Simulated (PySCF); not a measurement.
Constitutional and geometric isomers with formula C5H6. Isolated molecules, 0 K electronic values unless said otherwise. One relaxed conformer stands for each flexible species; it need not be the lowest. Strings in code marks are SMILES.

The numbers are results of B3LYP-D3(BJ)/def2-TZVP in PySCF 2.14.0, not measurements. B3LYP has the VWN-RPA correlation part, as in Gaussian. 

| species | dipole moment (D) | LUMO (eV) | HOMO–LUMO gap (eV) |
|---|---|---|---|
| `C=C1[C@@H]2[C@H]1C2` | 1.50 | – | 6.37 |
| `C=C=CC=C` | – | -0.91 | 5.58 |
| `C1=CCC=C1` | 0.46 | -0.71 | 5.42 |
| `C(C(=C)C)#C` | 0.54 | -0.96 | 5.82 |
